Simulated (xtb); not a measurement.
xtb input (GFN2-xTB):

```bash
xtb mol.xyz --gfn 2 --sp --chrg 1 --uhf 1
```
mol.xyz:
```
4

Sb     0.00343563    -0.00004988     0.25533134
F     -1.37945032    -1.00852517    -0.46401559
F     -0.19341695     1.69352816    -0.47944651
F      1.55339872    -0.68472034    -0.50341548
```

Output:

```
-----------------------------------------------------------
     |                   =====================                   |
     |                           x T B                           |
     |                   =====================                   |
     |                         S. Grimme                         |
     |          Mulliken Center for Theoretical Chemistry        |
     |                    University of Bonn                     |
      -----------------------------------------------------------

   xtb is free software: you can redistribute it and/or modify it under
   the terms of the GNU Lesser General Public License as published by
   the Free Software Foundation, either version 3 of the License, or
   (at your option) any later version.

   xtb is distributed in the hope that it will be useful,
   but WITHOUT ANY WARRANTY; without even the implied warranty of
   MERCHANTABILITY or FITNESS FOR A PARTICULAR PURPOSE.  See the
   GNU Lesser General Public License for more details.

   Cite this work as:
   * C. Bannwarth, E. Caldeweyher, S. Ehlert, A. Hansen, P. Pracht,
     J. Seibert, S. Spicher, S. Grimme, WIREs Comput. Mol. Sci., 2020, 11,
     e01493. DOI: 10.1002/wcms.1493

   for GFN2-xTB:
   * C. Bannwarth, S. Ehlert and S. Grimme., J. Chem. Theory Comput., 2019,
     15, 1652-1671. DOI: 10.1021/acs.jctc.8b01176
   for GFN1-xTB:
   * S. Grimme, C. Bannwarth, P. Shushkov, J. Chem. Theory Comput., 2017,
     13, 1989-2009. DOI: 10.1021/acs.jctc.7b00118
   for GFN0-xTB:
   * P. Pracht, E. Caldeweyher, S. Ehlert, S. Grimme, ChemRxiv, 2019, preprint.
     DOI: 10.26434/chemrxiv.8326202.v1
   for GFN-FF:
   * S. Spicher and S. Grimme, Angew. Chem. Int. Ed., 2020, 59, 15665-15673.
     DOI: 10.1002/anie.202004239

   for ALPB and GBSA implicit solvation:
   * S. Ehlert, M. Stahn, S. Spicher, S. Grimme, J. Chem. Theory Comput.,
     2021, 17, 4250-4261. DOI: 10.1021/acs.jctc.1c00471

   for ddCOSMO and CPCM-X implicit solvation:
   * M. Stahn, S. Ehlert, S. Grimme, J. Phys. Chem. A,
     2023, XX, XXXX-XXXX. DOI: 10.1021/acs.jpca.3c04382

   for DFT-D4:
   * E. Caldeweyher, C. Bannwarth and S. Grimme, J. Chem. Phys., 2017,
     147, 034112. DOI: 10.1063/1.4993215
   * E. Caldeweyher, S. Ehlert, A. Hansen, H. Neugebauer, S. Spicher,
     C. Bannwarth and S. Grimme, J. Chem. Phys., 2019, 150, 154122.
     DOI: 10.1063/1.5090222
   * E. Caldeweyher, J.-M. Mewes, S. Ehlert and S. Grimme, Phys. Chem. Chem. Phys.
     2020, 22, 8499-8512. DOI: 10.1039/D0CP00502A

   for sTDA-xTB:
   * S. Grimme and C. Bannwarth, J. Chem. Phys., 2016, 145, 054103.
     DOI: 10.1063/1.4959605

   in the mass-spec context:
   * V. Asgeirsson, C. Bauer and S. Grimme, Chem. Sci., 2017, 8, 4879.
[...]
        18                         -0.2856933              -7.7741
       ...                                ...                  ...
        21                          0.2293780               6.2417
      -------------------------------------------------------------
                  HL-Gap            0.2426678 Eh            6.6033 eV
             Fermi-level           -0.7304003 Eh          -19.8752 eV

 SCC (total)                   0 d,  0 h,  0 min,  0.004 sec
 SCC setup                      ...        0 min,  0.000 sec (  3.547%)
 Dispersion                     ...        0 min,  0.000 sec (  0.941%)
 classical contributions        ...        0 min,  0.000 sec (  0.557%)
 integral evaluation            ...        0 min,  0.001 sec ( 15.231%)
 iterations                     ...        0 min,  0.002 sec ( 52.530%)
 molecular gradient             ...        0 min,  0.001 sec ( 22.604%)
 printout                       ...        0 min,  0.000 sec (  4.205%)

         :::::::::::::::::::::::::::::::::::::::::::::::::::::
         ::                     SUMMARY                     ::
         :::::::::::::::::::::::::::::::::::::::::::::::::::::
         :: total energy             -15.877085671883 Eh    ::
         :: gradient norm              0.072563459952 Eh/a0 ::
         :: HOMO-LUMO gap              6.603326010208 eV    ::
         ::.................................................::
         :: SCC energy               -15.886188227450 Eh    ::
         :: -> isotropic ES            0.214142701081 Eh    ::
         :: -> anisotropic ES          0.007005504346 Eh    ::
         :: -> anisotropic XC         -0.008026514790 Eh    ::
         :: -> dispersion             -0.001476256665 Eh    ::
         :: repulsion energy           0.009102555567 Eh    ::
         :: add. restraining           0.000000000000 Eh    ::
         :: total charge               1.000000000008 e     ::
         :::::::::::::::::::::::::::::::::::::::::::::::::::::

           -------------------------------------------------
          |                Property Printout                |
           -------------------------------------------------

    * Orbital Energies and Occupations

         #    Occupation            Energy/Eh            Energy/eV
      -------------------------------------------------------------
         1        2.0000           -1.3233099             -36.0091
         2        2.0000           -1.1350827             -30.8872
         3        2.0000           -1.1350827             -30.8872
         4        2.0000           -1.0379692             -28.2446
         5        2.0000           -0.8637889             -23.5049
         6        2.0000           -0.8637888             -23.5049
         7        2.0000           -0.8505932             -23.1458
         8        2.0000           -0.8339950             -22.6942
         9        2.0000           -0.8339950             -22.6942
        10        2.0000           -0.8283522             -22.5406
        11        2.0000           -0.8283522             -22.5406
        12        2.0000           -0.8277518             -22.5243
        13        1.0000           -0.7790593             -21.1993 (HOMO)
        14                         -0.5363915             -14.5960 (LUMO)
Note: The following floating-point exceptions are signalling: IEEE_UNDERFLOW_FLAG IEEE_DENORMAL
normal termination of xtb
        15                         -0.5363915             -14.5960
        16                         -0.5004610             -13.6182
        17                         -0.2856933              -7.7741
        18                         -0.2856933              -7.7741
        19                         -0.2451892              -6.6719
        20                          0.2293780               6.2417
        21                          0.2293780               6.2417
      -------------------------------------------------------------
                  HL-Gap            0.2426678 Eh            6.6033 eV
             Fermi-level           -0.7304003 Eh          -19.8752 eV

     #   Z          covCN         q      C6AA      α(0)
     1  51 Sb       2.166     0.879   355.631    36.812
     2   9 F        0.722     0.040     9.034     3.549
     3   9 F        0.722     0.040     9.034     3.549
     4   9 F        0.722     0.040     9.034     3.549

 Mol. C6AA /au·bohr⁶  :        744.824413
 Mol. C8AA /au·bohr⁸  :      52748.622809
 Mol. α(0) /au        :         47.460404

Wiberg/Mayer (AO) data.
largest (>0.10) Wiberg bond orders for each atom

 ---------------------------------------------------------------------------
     #   Z sym  total        # sym  WBO       # sym  WBO       # sym  WBO
 ---------------------------------------------------------------------------
     1  51 Sb   3.488 --     4 F    1.163     2 F    1.163     3 F    1.163
     2   9 F    1.491 --     1 Sb   1.163     4 F    0.164     3 F    0.164
     3   9 F    1.491 --     1 Sb   1.163     4 F    0.164     2 F    0.164
     4   9 F    1.491 --     1 Sb   1.163     2 F    0.164     3 F    0.164
 ---------------------------------------------------------------------------

Topologies differ in total number of bonds
Writing topology from bond orders to xtbtopo.mol

molecular dipole:
                 x           y           z       tot (Debye)
 q only:        0.004      -0.000       0.313
   full:        0.009      -0.000       0.641       1.630
molecular quadrupole (traceless):
                xx          xy          yy          xz          yz          zz
 q only:        0.162       0.000       0.162      -0.007       0.000      -0.324
  q+dip:       -0.453      -0.000      -0.454       0.018      -0.000       0.907
   full:       -0.982      -0.000      -0.983       0.040      -0.001       1.965

           -------------------------------------------------
          | TOTAL ENERGY              -15.877085671883 Eh   |
          | GRADIENT NORM               0.072563459952 Eh/α |
          | HOMO-LUMO GAP               6.603326010208 eV   |
           -------------------------------------------------

------------------------------------------------------------------------
------------------------------------------------------------------------
 total:
 SCF:
```
